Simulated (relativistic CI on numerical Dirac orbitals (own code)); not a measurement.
**Radial parameters of Mc21+**

Calculated at this level of theory: Dirac-Coulomb-Breit CI, orbitals from a KLI potential per configuration, QED by a radiative potential, unscaled Slater integrals (own radial code, finite nucleus).

Slater integrals F^k, G^k are unscaled and averaged over j, outside the closed core [Xe] 4f14 5d10 6p6; ζ comes from projecting the Hamiltonian with its Breit term on Σ l·s of the shell.

- 5f8 6s2: F^2(5f,5f) = 168980, F^4(5f,5f) = 114540, F^6(5f,5f) = 86022, ζ(5f) = 20781 cm⁻¹; <r>(5f) = 0.6039, <r^2>(5f) = 0.4161 (bohr units).
- 5f10: F^2(5f,5f) = 167720, F^4(5f,5f) = 113630, F^6(5f,5f) = 85299, ζ(5f) = 20349 cm⁻¹; <r>(5f) = 0.6086, <r^2>(5f) = 0.4226 (bohr units).
- 5f9 6s: F^2(5f,5f) = 168350, F^4(5f,5f) = 114080, F^6(5f,5f) = 85661, ζ(5f) = 20564, G^3(5f,6s) = 65572 cm⁻¹; <r>(5f) = 0.6063, <r^2>(5f) = 0.4193, <r>(6s) = 0.7986, <r^2>(6s) = 0.7074 (bohr units).

Averages of the first 7 configurations, taken without configuration mixing, which lowers the lowest level and can move excited configurations by several eV; other configurations of the list can lie among them:

```json
{"Configuration": "5f8 6s2", "Parity": "even", "States": "3003", "Average energy above the lowest level (eV)": "29.1"}
{"Configuration": "5f10", "Parity": "even", "States": "1001", "Average energy above the lowest level (eV)": "117.5"}
{"Configuration": "5f9 6s", "Parity": "odd", "States": "4004", "Average energy above the lowest level (eV)": "72.0"}
{"Configuration": "5f9 7s", "Parity": "odd", "States": "4004", "Average energy above the lowest level (eV)": "343.1"}
{"Configuration": "5f7 6s2 7s", "Parity": "odd", "States": "6864", "Average energy above the lowest level (eV)": "261.0"}
{"Configuration": "5f6 6s2 7s2", "Parity": "even", "States": "3003", "Average energy above the lowest level (eV)": "503.1"}
{"Configuration": "5f8 7s2", "Parity": "even", "States": "3003", "Average energy above the lowest level (eV)": "579.0"}
```

Run time: the run behind this needed 1.1 s of wall time on one thread (processor not recorded).
